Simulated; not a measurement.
This singlet lies 2.52 eV below the relaxed triplet at the level frozen-core CCSD(T)/cc-pVTZ // PBE0-D3(BJ)/def2-TZVP.

Species: CHNOSi, SMILES `[C-]#[N+][Si]O` (lower singlet) (charge 0, multiplicity 1).

Task: Give a relaxed geometry from PBE0-D3(BJ)/def2-TZVP.

Result: Several could match; the one computed here: the end point of this relaxation, one of several conformers (outside a Z-matrix the atoms follow the SMILES, hydrogens last).
Cartesian coordinates (Å) in one orientation:
```xyz
5

C      2.107    -0.537     0.113
N      1.074     0.009    -0.021
Si    -0.270     1.147    -0.315
O     -1.530     0.149    -0.015
H     -1.381    -0.768     0.238
```
